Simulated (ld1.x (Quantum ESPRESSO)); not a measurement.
Scattering properties, TM potential for scandium (Sc)

scandium (Sc), norm-conserving Troullier–Martins (Kleinman–Bylander form), made with ld1.x (Quantum ESPRESSO) 7.5 (BP86, scalar-relativistic). Core [Ar], reference 3d1 4s2 4p0. Waves: 4p (bound, empty): rc 2.95 bohr; 3d (bound): rc 2.00 bohr; 4s (bound): rc 3.05 bohr. Local part: the s channel. Core correction: Bessel-smoothed model core inside 1.40 bohr.

The phase is arctan(r·u′/u) with u = r·R(r), unwrapped; energies in Ry, scanned from -2 to 5 Ry. A pole is an energy at which the radial function vanishes at the test radius. The pseudo phase is shifted by a multiple of π to meet the all-electron one at the reference energy, and phase errors are pseudo minus all-electron; the curves can meet again beyond the range given. Levels narrower than the energy grid can be missing from the lists of poles.

**Question.** For each channel, where are the poles, and over which energies does the pseudopotential scatter like the atom?

**Answer.**

```
channel  radius (bohr)  reference energy (Ry)  poles, all-electron  poles, pseudo  unbroken range about the reference energy with phases within 0.05 rad  phase error 1 Ry above the reference energy (rad)
      s           3.32                  -0.32                 0.90     0.83, 4.06                                                              below 1.5                                             -0.013
      p           3.32                  -0.11                 1.58           1.48                                                              below 3.0                                             -0.015
      d           3.32                  -0.25          -0.10, 2.73    -0.09, 3.84                                                              below 0.4                                             +0.197
```

Phases in the d channel:

```csv
E (Ry),all-electron,pseudo
-2.00,1.356,1.357
-1.52,1.322,1.325
-1.04,1.262,1.266
-0.56,1.063,1.075
-0.08,-1.602,-1.591
0.40,-1.947,-1.890
0.88,-2.527,-2.193
1.36,-4.061,-3.200
1.84,-4.501,-4.209
2.32,-4.643,-4.485
2.80,-4.723,-4.598
3.28,-4.789,-4.662
3.76,-4.868,-4.706
4.24,-5.012,-4.742
4.72,-5.582,-4.777
```

Run time: the calculation behind this took 2.1 s on one thread (processor not recorded).
